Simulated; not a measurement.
Polarisabilities and homonuclear dispersion coefficients (atomic units). All-electron calculation, scalar-relativistic Kohn-Sham, LDA (Slater exchange, Perdew-Wang correlation), spin-polarised, spherical densities, finite nucleus; open shells are filled with parallel spins first (spin-orbit coupling, left out, can overturn this in heavy ions); Fermi nuclear charge, rms radius of each element as measured or else 0.836 A^(1/3) + 0.57 fm. Program: a radial shooting solver on a logarithmic mesh with Libxc functionals. Response by self-consistent Sternheimer equations with the Hartree and adiabatic LDA kernel, the relativistic mass of each level held fixed and spin-orbit coupling left out. For heavy and open-shell atoms this level of theory can miss by tens of per cent. "Uncoupled" leaves out the induced potential. Quadrupole and octupole values are given only where no p, d or f shell is open.

| species | configuration | alpha1 (bohr^3) | alpha1, uncoupled | alpha2 (bohr^5) | alpha3 (bohr^7) | C6 | C8 | recommended alpha1 |
|---|---|---|---|---|---|---|---|---|
| Bi | [Hg] 6p3 | 54.92 | 81.55 | - | - | 661.2 | - | 48 +/- 4 |
| Ge3+ | [Ar] 3d10 4s1 | 5.645 | 7.559 | 10.82 | 46.10 | 13.65 | 167.7 | - |
| B+ | [He] 2s2 | 10.77 | 20.26 | 29.89 | 184.9 | 29.14 | 549.0 | - |
| Al | [Ne] 3s2 3p1 | 65.84 | 95.87 | - | - | 578.9 | - | 57.8 +/- 1 |
| Ge+ | [Ar] 3d10 4s2 4p1 | 18.19 | 28.68 | - | - | 103.8 | - | - |
| Te | [Kr] 4d10 5s2 5p4 | 40.70 | 64.17 | - | - | 447.5 | - | 38 +/- 4 |
| Mg | [Ne] 3s2 | 71.01 | 121.3 | 863.1 | 16580 | 618.3 | 43350 | 71.2 +/- 0.4 |

Recommended values: Schwerdtfeger and Nagle, table of static dipole polarisabilities (2023 update), measured or computed.

Time and hardware: 7 timed runs behind this needed 0.15 to 2.1 s of wall time each (median 0.69 s), on one thread (processor not recorded).
